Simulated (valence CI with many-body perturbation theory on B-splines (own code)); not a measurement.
Db LXXIII: what the settings do

Calculated by configuration interaction combined with many-body perturbation theory (CI+MBPT): five valence electrons over a frozen Dirac-Fock core [Ar] 3d10, radial functions for each j: 6 s, 6 p, 5 d, 3 f, 1 g, with the one-electron correlation potential Σ1, the two-electron term Σ2, the three-electron term Σ3, Breit, model QED; selected CI, second order for the rest, scaled by the run's own slope (own B-spline code, finite nucleus).

The last digits are not significant, and no measured levels were compared; by estimate large intervals hold to a few tenths of a per cent, small ones and those within an open d or f shell to about a per cent. Among the levels kept, up to 430 cm⁻¹ of a level comes from second order outside the variational space, and about a tenth of that is noise between levels of different J, which matters for small intervals.

The reference run has the lowest level (4s^2 4p1/2^2 4p3/2) J=3/2 and an ionisation energy of 5536.24 eV. Its largest variational space holds 9999 state functions.

Levels are named by their leading jj configuration (3d3/2^4 stands for four electrons in 3d with j = 3/2), which in mixed levels can hold well under half, so a name can repeat and another be missing. Letters in brackets count levels of one name in rising energy.

Changed runs:
A. logarithmic knot step 0.27 → 0.4
B. scale of Σ1 1 → 0; scale of Σ2 1 → 0; three-electron term on → off; box radius (bohr) 1.57 → 3.23
C. three-electron term on → off
D. logarithmic knot step 0.27 → 0.8 (bad on purpose)

Excitation energies of the reference run in cm⁻¹, and shifts in cm⁻¹:

```tsv
Level	Reference	A	B	C	D
(4s^2 4p1/2^2 4d3/2) J=3/2	2182360	-15	+6047	-148	+138
(4s^2 4p1/2^2 4d5/2) J=5/2	3280480	-16	+8665	+5.5	+199
(4s^2 4p1/2 4p3/2^2) J=3/2	5151740	-10	-11474	-318	+436
(4s^2 4p1/2 4p3/2^2) J=5/2	5215260	-10	-10502	-132	+428
(4s^2 4p1/2 4p3/2^2) J=1/2	5311040	-11	-9376	+132	+425
(4s^2 4p1/2^2 4f5/2) J=5/2	5632730	-19	+11868	+2129	+23
(4s^2 4p1/2^2 4f7/2) J=7/2	5976480	-22	+10207	+2378	+6.8
(4s 4p1/2^2 4p3/2^2) J=5/2	6696350	-25	-8455	-833	-1032
(4s 4p1/2^2 4p3/2^2) J=1/2	6899950	-26	-4481	-387	-997
(4s 4p1/2^2 4p3/2^2) J=3/2	6913330	-25	-2244	-472	-910
(4s^2 4p1/2 4p3/2 4d3/2) J=5/2 [a]	7316210	-24	-5911	-590	+566
(4s^2 4p1/2 4p3/2 4d3/2) J=3/2 [a]	7330000	-24	-4933	-581	+546
Ionisation energy (eV)	5536.24	-0.0052	-1.99	+0.45	-0.0042
```

Timing: 5 timed runs behind this took 28 to 37 s of wall time each (median 34 s), on one thread of Arm Neoverse V1. The hosts were shared, so the times are rough.
